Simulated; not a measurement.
Reactions of `C=C=C=[N][AlH2]`.

Program: an electronic-structure code. Geometries: PBE0-D4/def2-TZVP. ΔE: electronic, gas phase. CCSD(T)/CBS adds triple-zeta CCSD(T) − MP2 to the extrapolated MP2 energy (def2 sets, frozen cores). This one scheme is used for every species, atoms too. DFT in def2-TZVPP. B3LYP here is the variant with VWN-RPA as its local correlation; programs differ in this. Open shells (•) are unrestricted, without spin–orbit coupling. Spin–orbit coupling would lower the free atoms: a little for Al, C. Each species was taken in one conformer, which may not be the lowest. Close contacts that the SMILES don't draw, and that count in the energies: Cl···Al 2.53 Å in `[AlH2][SiH2][SiH2]Cl`.

```tsv
reaction	ωB97M-V (kcal/mol)	PBE-D4 (kcal/mol)	B3LYP-D4 (kcal/mol)	CCSD(T)/CBS(def2) (kcal/mol)
`C=C=C=[N][AlH2]` + `CC(=N)O` → `C/C(O)=[N]\[AlH2]` + `C=C=C=N`	5.3	5.4	5.8	5.7
`C=C=C=[N][AlH2]` + `CBC` → `C[B](C)[AlH2]` + `C=C=C=N`	37.6	34.4	38.7	36.9
`C=C=C=[N][AlH2]` + `SBS` → `[AlH2][S]BS` + `C=C=C=N`	3.1	2.2	4.5	2.1
`C=C=C=[N][AlH2]` + `[SiH3][SiH2]Cl` → `[AlH2][SiH2][SiH2]Cl` + `C=C=C=N`	18.5	14.5	21.3	18.7
`C=C=C=[N][AlH2]` → Al• + 3 C• + 4 H• + N•	854.4	887.8	860.6	848.1
`C=C=C=[N][AlH2]` + NH₃ → `[NH2][AlH2]` + `C=C=C=N`	3.4	4.6	5.1	3.8
`C=C=C=[N][AlH2]` + `OC[SiH](F)F` → `F[SiH](F)C[O][AlH2]` + `C=C=C=N`	-6.7	-4.8	-5.8	-6.6
```

Largest T1 diagnostic: 0.018, for Al•.

Wall-clock times of runs on species here (4 to 12 atoms): PBE-D4/def2-TZVPP single point (14 runs), 1.1 to 7.5 s each on 2 to 4 threads; PBE0-D4/def2-TZVP vibrational analysis (11 runs), 7.5 s to 3.7 min each on 2 threads. They ran on various AMD EPYC and Arm Neoverse processors (where recorded). Some hosts were shared, so the times are rough. The program was a development build.
